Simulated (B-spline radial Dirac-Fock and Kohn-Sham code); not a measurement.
## Photoemission from Lv at Ga Kα (9251.7 eV), detector at θ = 30°, φ = 0°

System: the Lv atom, [Rn] 5f14 6d10 7s2 7p4 (predicted ground configuration). The computed values come from a radial finite-basis atomic code: Dirac-Hartree-Slater photoionisation with a Latter tail; cross sections with all multipoles, angular parameters from the dipole term and its interference with E2. Thresholds are orbital energies of the model. For linearly polarised light dσ/dΩ = σ/(4π) [1 + β P₂(cos θ) + (δ + γ cos²θ) sin θ cos φ], with θ from the polarisation vector and φ the angle between the beam and the projection of the electron momentum on the plane normal to the polarisation. The dipole factor is 1 + βP₂ and the non-dipole term is the rest of the bracket. Open shells are filled statistically over j.

The run's input, task.json:

```json
{"items": [{
  "Z": 116,
  "q": 0,
  "cfg": [[1, 0, 2], [2, 0, 2], [2, 1, 6], [3, 0, 2], [3, 1, 6], [3, 2, 10], [4, 0, 2], [4, 1, 6], [4, 2, 10], [4, 3, 14], [5, 0, 2], [5, 1, 6], [5, 2, 10], [5, 3, 14], [6, 0, 2], [6, 1, 6], [6, 2, 10], [7, 0, 2], [7, 1, 4]],
  "A": 293,
  "rrms": 6.1226,
  "do": "xps",
  "hv": [56.8, 66.1, 75.2, 80, 81.1, 82.8, 92.8, 100, 119.0, 150, 215.0, 257.0, 316.0, 440.0, 503.0, 532.0, 800, 1650.0, 1780.0, 1910.0, 2220.0, 2260.0, 2400.0, 4000, 5390.0, 5414.7, 8140.0, 8250.0, 9251.7, 15000]
}]}
```

Run with: `python xray2_run.py task.json out`

```tsv
subshell	threshold (eV)	σ (kb)	β	γ	δ	dipole factor	non-dipole term	dσ/dΩ (kb/sr)
3p3/2	8162.5	29.3	0.73	0.32	0.098	1.459	+0.169	3.79
3d3/2	7357.6	42.6	0.76	-0.43	0.012	1.473	-0.157	4.46
3d5/2	6823.8	53.2	1.12	-0.28	0.034	1.698	-0.088	6.81
4s	3491.4	2.27	0.99	1.31	-0.010	1.617	+0.488	0.380
4p1/2	3244.7	2.70	1.55	0.52	-0.060	1.969	+0.165	0.459
4p3/2	2296.0	8.66	1.44	-0.02	0.005	1.902	-0.006	1.31
4d3/2	1899.3	8.83	1.32	0.21	0.099	1.826	+0.128	1.37
4d5/2	1751.9	11.2	1.39	0.48	0.074	1.867	+0.217	1.85
4f5/2	1231.8	3.76	1.05	1.23	0.262	1.656	+0.591	0.672
4f7/2	1187.6	4.41	0.99	1.29	0.267	1.620	+0.619	0.785
5s	953.0	0.787	1.09	1.00	-0.017	1.684	+0.367	0.129
5p1/2	838.1	0.921	1.67	0.24	-0.051	2.042	+0.063	0.154
5p3/2	557.7	2.58	1.53	-0.02	0.011	1.954	-0.004	0.400
5d3/2	386.5	2.26	1.40	0.34	0.097	1.877	+0.175	0.368
5d5/2	347.6	2.81	1.41	0.60	0.073	1.880	+0.262	0.479
5f5/2	142.0	0.814	1.05	1.27	0.250	1.656	+0.601	0.146
5f7/2	133.0	0.947	0.98	1.34	0.256	1.615	+0.629	0.169
6s	198.6	0.216	1.12	0.92	-0.019	1.701	+0.335	0.0350
6p1/2	154.0	0.234	1.69	0.19	-0.048	2.057	+0.046	0.0392
6p3/2	88.55	0.568	1.55	-0.02	0.012	1.967	-0.001	0.0889
6d3/2	34.56	0.358	1.42	0.36	0.096	1.887	+0.185	0.0590
6d5/2	28.50	0.423	1.41	0.63	0.072	1.883	+0.272	0.0725
7s	24.31	0.0371	1.13	0.90	-0.019	1.705	+0.328	0.00600
7p1/2	13.20	0.0207	1.70	0.18	-0.047	2.060	+0.043	0.00346
7p3/2	5.92	0.0326	1.55	-0.02	0.012	1.969	-0.001	0.00510
```
